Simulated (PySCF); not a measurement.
C2H3ClGeO2, singlet, at the geometry of the source list. Base run: HF/STO-3G (PySCF).

PySCF was given this input:
```python
from pyscf import gto, scf

mol = gto.M(
    atom='''
O     2.456500   -0.103500    0.304800
C     1.201500   -0.145700    0.402300
O     0.239600   -0.972600    0.964500
C    -0.609600   -0.916600   -0.164400
Ge   -0.209700    0.974300   -0.204300
Cl   -1.080800    2.213000    1.292600
H    -0.271100   -1.432100   -1.069800
H    -1.668100   -1.169500    0.097300
H    -0.058100    1.552700   -1.623000
''',
    basis='sto-3g',
    charge=0,
    spin=0,
    verbose=4,
)

mf = scf.RHF(mol)
mf.kernel()
mf.analyze()
```

Each row names what was changed in the base input (with any setting that the change needs).

| change | basis functions | E (Eh) | HOMO (eV) | HOMO-LUMO gap (eV) | dipole (D) |
|---|---|---|---|---|---|
| base | 50 | -2730.55871 | -8.03 | 14.08 | 3.14 |
| basis = cc-pVDZ-DK; relativity = spin-free X2C | 116 | -2785.20980 | -10.99 | 13.07 | 3.99 |
| basis = cc-pVDZ-DK; relativity = spin-free X2C; nucleus = Gaussian (with nucmod='G') | 116 | -2785.19768 | -10.99 | 13.07 | 3.99 |
| basis = jorge-DZP-DKH; relativity = spin-free X2C; nucleus = Gaussian (with nucmod='G') | 142 | -2785.20988 | -11.20 | 13.06 | 4.23 |
| basis = jorge-DZP-DKH; relativity = spin-free X2C | 142 | -2785.22225 | -11.20 | 13.06 | 4.23 |
| basis = jorge-DZP-DKH; relativity = none | 142 | -2756.72805 | -11.24 | 13.16 | 4.26 |
| basis = ANO-RCC-VDZP; relativity = spin-free X2C; nucleus = Gaussian (with nucmod='G') | 116 | -2785.35987 | -11.26 | 13.04 | 4.31 |
| basis = ANO-RCC-VDZP; relativity = none | 116 | -2748.42068 | -11.31 | 13.13 | 4.32 |
| basis = cc-pVDZ-DK; relativity = none | 116 | -2749.71318 | -11.02 | 13.19 | 4.02 |
| basis = ANO-RCC-VDZP; relativity = spin-free X2C | 116 | -2785.37374 | -11.26 | 13.04 | 4.31 |

Absolute energies of different levels of theory aren't comparable as measures of quality.

Basis sets contracted for a relativistic Hamiltonian are a mismatch without it, so the rows without relativity aren't non-relativistic limits. No row has spin-orbit coupling; sets with core potentials leave out the core electrons.
